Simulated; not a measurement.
diphosphane (H4P2), singlet, at a GFN2-xTB geometry. Base run: BLYP/6-31G*.

Here is a job for the program.
Input:
```yaml
crystal:
  periodic: [false, false, false]
  atoms:
    - {symbol: P, position_ang: [-0.96539623, -0.47513455, -0.03279552]}
    - {symbol: P, position_ang: [0.96539623, 0.47513455, 0.03279552]}
    - {symbol: H, position_ang: [-1.49020664, 0.30760915, 0.99617880]}
    - {symbol: H, position_ang: [-1.46238425, 0.38946218, -1.00869367]}
    - {symbol: H, position_ang: [1.46238425, -0.38946218, 1.00869367]}
    - {symbol: H, position_ang: [1.49020664, -0.30760915, -0.99617880]}
basis:
  gaussian:
    orbitals: 6-31G*
hamiltonian:
  xc: blyp
```

The base run was repeated with changes; each row names its change, and settings that it needs were set with it.

```tsv
change	ΔE vs base (kcal/mol)	<S^2>
base	0.000	0.000
charge = 2; multiplicity = 1	…	0.000
charge = 0; multiplicity = 5	…	…
charge = 0; multiplicity = 3	104.4	2.003
charge = 0; multiplicity = 5; reference = restricted open-shell	…	6.000
charge = 1; multiplicity = 2	199.7	0.753
reference = unrestricted	0.000	0.000
charge = 1; multiplicity = 4	355.2	3.756
charge = -1; multiplicity = 2; reference = restricted open-shell	55.20	0.750
charge = 1; multiplicity = 2; reference = restricted open-shell	200.2	0.750
charge = -1; multiplicity = 2	54.95	0.752
charge = 1; multiplicity = 4; reference = restricted open-shell	…	3.750
charge = 0; multiplicity = 3; reference = restricted open-shell	105.0	2.000
```

### Question
Complete the blanks.

### Answer

- charge = 2; multiplicity = 1, ΔE vs base (kcal/mol): 576.9
- charge = 0; multiplicity = 5, ΔE vs base (kcal/mol): 263.7
- charge = 0; multiplicity = 5, <S^2>: 6.005
- charge = 0; multiplicity = 5; reference = restricted open-shell, ΔE vs base (kcal/mol): 264.8
- charge = 1; multiplicity = 4; reference = restricted open-shell, ΔE vs base (kcal/mol): 356.2

All states are at the same geometry, so the differences are vertical. Another spin state of an ion may lie lower. Anions depend strongly on diffuse functions, and one that lies above the neutral species isn't bound at this level. A row whose <S^2> is well above S(S+1) is a mixture of spin states.
